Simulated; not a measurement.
The plutonium ion Pu32+, configuration [Kr] 4d10 4f14 5s2. All-electron calculation, Dirac Kohn-Sham, PBE, spin-unpolarised, spherical densities, finite nucleus; Fermi nuclear charge, rms radius 5.8948 fm. Program: a radial shooting solver on a logarithmic mesh with Libxc functionals.

Spin-orbit splittings of the eigenvalues, e(l+1/2) - e(l-1/2), with zeta = 2 splitting/(2l+1) and mean radii in bohr:

| shell | occ. | splitting (eV) | zeta (eV) | <r> j=l-1/2 | <r> j=l+1/2 |
|---|---|---|---|---|---|
| 2p | 6 | 4265 | 2843 | 0.04411 | 0.05461 |
| 3p | 6 | 991.6 | 661.1 | 0.1334 | 0.1522 |
| 3d | 10 | 199.4 | 79.76 | 0.1310 | 0.1365 |
| 4p | 6 | 267.3 | 178.2 | 0.3038 | 0.3390 |
| 4d | 10 | 49.78 | 19.91 | 0.3329 | 0.3430 |
| 4f | 14 | 13.68 | 3.909 | 0.3248 | 0.3294 |

The run behind this took 0.13 s of wall time on one thread (processor not recorded).
